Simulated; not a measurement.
Consider the ligand exchange at a Zn–C bond: `[CH3][Zn][CH]=N` + PH₃ → `[CH3][Zn][PH2]` + `C=N`.

Calculated with an electronic-structure code (gas phase, PBE0-D4/def2-TZVP geometries, no zero-point term in ΔE). CCSD(T)/CBS is the MP2 limit (def2-TZVPP, def2-QZVPP) plus CCSD(T) − MP2 in def2-TZVPP, frozen cores. This one scheme is used for every species. Functionals use def2-TZVPP. B3LYP here is the variant with VWN-RPA as its local correlation; programs differ in this. Scalar relativity is left out up to krypton. One conformer a species, not always the lowest.

`[CH3][Zn][CH]=N`:

Cartesian coordinates in Å:
```
C -1.074 1.395 -0.955
Zn -0.190 0.075 0.157
C 0.753 -1.276 1.235
N 1.780 -1.951 0.896
H -2.077 1.061 -1.233
H -0.512 1.575 -1.875
H -1.170 2.347 -0.427
H 0.394 -1.509 2.248
H 2.096 -1.718 -0.047
```

PH₃:

Cartesian coordinates in Å:
```
P -0.009 0.472 -0.338
H -0.312 0.507 1.049
H 1.154 -0.318 -0.143
H -0.833 -0.661 -0.568
```

`[CH3][Zn][PH2]`:

```xyz
8

C    -0.395   -0.019   -1.672
Zn    0.177    0.215    0.174
P     0.879    0.543    2.326
H    -1.346    0.489   -1.849
H    -0.527   -1.078   -1.905
H     0.344    0.393   -2.364
H     1.289   -0.815    2.450
H    -0.421    0.273    2.841
```

`C=N`:

```xyz
5

C    -0.018    0.034    0.388
N     0.410    0.376   -0.747
H    -0.731   -0.778    0.571
H     0.335    0.574    1.269
H     0.004   -0.205   -1.481
```

```
             level  ΔE (kJ/mol)  difference from CCSD(T)/CBS
           PBE0-D4        -82.3                         -2.2
          B3LYP-D4        -75.6                          4.5
           ωB97X-V        -75.7                          4.4
              PBE0        -82.1                         -2.0
             B3LYP        -75.2                          4.9
     HF/def2-TZVPP        -84.3                         -4.2
CCSD(T)/def2-TZVPP        -74.1                          6.0
    MP2/def2-QZVPP        -79.3                          0.8
SCS-MP2/def2-QZVPP        -76.5                          3.6
     MP2/CBS(def2)        -81.9                         -1.8
       CCSD(T)/CBS        -80.1                            0
```

Largest T1 diagnostic among the species: 0.015.

From PBE to PBE0 (25 % exact exchange), in def2-TZVPP and without D4, ΔE moves by −5.8 kJ/mol. In def2-TZVPP, CCSD(T) changes the Hartree–Fock value by +10.2 kJ/mol (the triples alone add +1.3 kJ/mol) and MP2 changes it by +8.4 kJ/mol.

CCSD(T)/CBS has its own doubt, a few kJ/mol, so smaller differences from it don't rank the levels.

Wall-clock times of runs on species here (4 to 9 atoms): PBE0-D4/def2-TZVPP single point (4 runs), 0.65 to 4.5 s each on 2 to 4 threads; CCSD(T)/def2-TZVPP single point (2 runs), 1 to 2.5 s each on 2 threads; B3LYP-D4/def2-TZVPP single point (4 runs), 0.85 to 7 s each on 2 to 4 threads; PBE0-D4/def2-TZVP vibrational analysis (3 runs), 8.5 s to 2.2 min each on 2 threads; PBE0-D4/def2-TZVP relaxation (4 runs), 2.5 to 33 s each on 2 to 4 threads; CCSD(T)/def2-QZVPP single point (2 runs), 10 to 21 s each on 2 threads. They ran on Arm Neoverse V1 or Arm Neoverse V2 (where recorded). Some hosts were shared with other jobs. The program was a development build.
